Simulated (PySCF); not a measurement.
Cl2Zn, charge -1, doublet, at a GFN2-xTB geometry (such geometries of metal compounds can be far from the true shape) (a state made from the parent by changing its charge; the spin is typed, not shown lowest).

The PySCF input:
```python
from pyscf import gto, scf, dft

mol = gto.Mole()
mol.atom = '''
    Zn    0.185255    0.649495    0.361364
    Cl    1.284369   -0.234686   -1.669303
    Cl   -1.611290   -0.911482    1.031601
'''
mol.basis = 'def2-svp'
mol.charge = -1
mol.spin = 1
mol.verbose = 3
mol.build()

mf = dft.UKS(mol)
mf.xc = 'bhandhlyp'
mf.grids.atom_grid = (99, 590)
mf.grids.prune = None
mf.kernel()
```

Q: What is the computed <S^2> (PySCF with BHANDHLYP/def2-SVP)?

A: 0.753

Q: Give the Mulliken (on the basis functions themselves) charges in atom order at the level BHANDHLYP/def2-SVP.

A: Zn1 0.28, Cl2 -0.64, Cl3 -0.64

Q: What number of basis functions does BHANDHLYP/def2-SVP give?

A: 67

Q: Give the total energy at the level BHANDHLYP/def2-SVP.

A: -2699.3334 Eh

Q: What is the computed HOMO energy (BHANDHLYP/def2-SVP)?

A: -1.11 eV

Q: Predict the nuclear repulsion energy from BHANDHLYP/def2-SVP.

A: 256.3719 Eh

These values belong to the state on which the SCF converged, which isn't shown to be the lowest.
